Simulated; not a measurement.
Consider the redistribution: `CC[SiH2][SnH3]` + `O[SiH2][Al]([OH])[OH]` → `O[SiH2][SiH2][SnH3]` + `C[CH2][Al]([OH])[OH]`.

Calculated with an electronic-structure code (gas phase, PBE0-D4/def2-TZVP geometries, no zero-point term in ΔE). CBS: MP2 limit from def2 TZ/QZ plus the TZ coupled-cluster correction, frozen cores. Functionals use def2-TZVPP. B3LYP here is the variant with VWN-RPA as its local correlation; programs differ in this. def2 core potentials past Kr. For Sn outer-core shells are correlated without core-valence functions, which leaves a few kJ/mol of doubt a bond. One conformer a species, not always the lowest.

```csv
level,ΔE (kcal/mol),difference from CCSD(T)/CBS
PBE-D4,-1.3,-0.1
r2SCAN-D4,-2.0,-0.8
PBE0-D4,-1.2,0.0
B3LYP-D4,-1.2,0.0
ωB97X-V,-0.7,0.5
ωB97M-V,-1.4,-0.2
B2PLYP,-1.1,0.1
PBE,-1.3,-0.1
r2SCAN,-2.0,-0.8
PBE0,-1.2,0.0
B3LYP,-1.1,0.1
HF/def2-TZVPP,0.0,1.2
MP2/def2-TZVPP,-1.1,0.1
SCS-MP2/def2-TZVPP,-0.6,0.6
CCSD/def2-TZVPP,-0.8,0.4
CCSD(T)/def2-TZVPP,-1.0,0.2
HF/def2-QZVPP,-0.1,1.1
MP2/def2-QZVPP,-1.2,0.0
SCS-MP2/def2-QZVPP,-0.8,0.4
HF/CBS(def2),-0.1,1.1
MP2/CBS(def2),-1.3,-0.1
CCSD/CBS(def2),-1.0,0.2
CCSD(T)/CBS,-1.2,0
```

Largest T1 diagnostic among the species: 0.013.

In def2-TZVPP, CCSD(T) changes the Hartree–Fock value by −1.0 kcal/mol (the triples alone add −0.2 kcal/mol) and MP2 changes it by −1.1 kcal/mol.

CCSD(T)/CBS has its own doubt, a few kJ/mol and more with outer-core shells, so smaller differences from it don't rank the levels.

Wall-clock times of runs on species here (10 to 14 atoms): PBE-D4/def2-TZVPP single point (4 runs), 1.8 to 2.7 s each on 2 to 4 threads, plus one NVIDIA H100 GPU for one of the runs; PBE0-D4/def2-TZVP vibrational analysis (2 runs), 1.8 to 2.7 min each on 4 threads. They ran on various AMD EPYC, Arm Neoverse and Intel Xeon processors. The hosts and some GPUs were shared, so the times are rough. The program was a development build.
